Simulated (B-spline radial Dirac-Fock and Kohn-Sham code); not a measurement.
Auger parameter of berkelium: the L3 level and its strongest L3-MM line

The computed values come from a radial atomic solver: Dirac-Fock ΔSCF + Breit + QED. The modified Auger parameter α′ is the binding energy plus the kinetic energy of the Auger electron; it does not depend on the energy zero. For free ions it tends to fall with charge, since less charge screens the final holes.

| species | configuration | binding 2p3/2 (eV) | Auger line | kinetic (eV) | α′ (eV) |
| --- | --- | --- | --- | --- | --- |
| Bk | [Rn] 5f9 7s2 | 19438.4 | M3M3 J=2 | 9378.3 | 28816.7 |
| Bk | [Rn] 5f10 7s1 | 19431.8 | M3M3 J=2 | 9387.2 | 28819.0 |
| Bk | [Rn] 5f9 6d2 | 19436.6 | M3M3 J=2 | 9381.9 | 28818.5 |
| Bk⁺ | [Rn] 5f9 7s1 | 19445.4 | M3M3 J=2 | 9370.1 | 28815.5 |
| Bk⁺ | [Rn] 5f8 6d1 7s1 | 19451.3 | M3M3 J=2 | 9362.6 | 28813.9 |
| Bk²⁺ | [Rn] 5f9 | 19453.4 | M3M3 J=2 | 9361.1 | 28814.5 |
| Bk²⁺ (Watson 1.8 Å) | [Rn] 5f9 | 19437.6 | M3M3 J=2 | 9377.1 | 28814.6 |
| Bk²⁺ (Watson 2.7 Å) | [Rn] 5f9 | 19442.8 | M3M3 J=2 | 9371.8 | 28814.5 |
| Bk³⁺ | [Rn] 5f8 | 19470.4 | M3M3 J=2 | 9341.3 | 28811.7 |
| Bk³⁺ | [Rn] 5f7 7s1 | 19479.2 | M3M3 J=2 | 9330.5 | 28809.7 |
| Bk³⁺ | [Rn] 5f7 7p1 | 19480.6 | M3M3 J=2 | 9329.1 | 28809.8 |
| Bk³⁺ (Watson 1.8 Å) | [Rn] 5f8 | 19446.5 | M3M3 J=2 | 9365.3 | 28811.7 |
| Bk³⁺ (Watson 2.7 Å) | [Rn] 5f8 | 19454.4 | M3M3 J=2 | 9357.3 | 28811.7 |
| Bk⁴⁺ | [Rn] 5f7 | 19489.1 | M3M3 J=2 | 9319.9 | 28809.0 |
| Bk⁴⁺ (Watson 2.2 Å) | [Rn] 5f7 | 19462.9 | M3M3 J=2 | 9346.1 | 28809.0 |
| Bk⁵⁺ | [Rn] 5f6 | 19509.3 | M3M3 J=2 | 9297.1 | 28806.4 |
| Bk⁶⁺ | [Rn] 5f5 | 19530.9 | M3M3 J=2 | 9273.0 | 28803.9 |
| Bk⁷⁺ | [Rn] 5f4 | 19553.8 | M3M3 J=2 | 9247.6 | 28801.4 |

Time and hardware: of two of the runs behind this, the shorter took 54 s of wall time and the longer 55 s, on one thread of Arm Neoverse V2. The hosts were shared with other jobs.
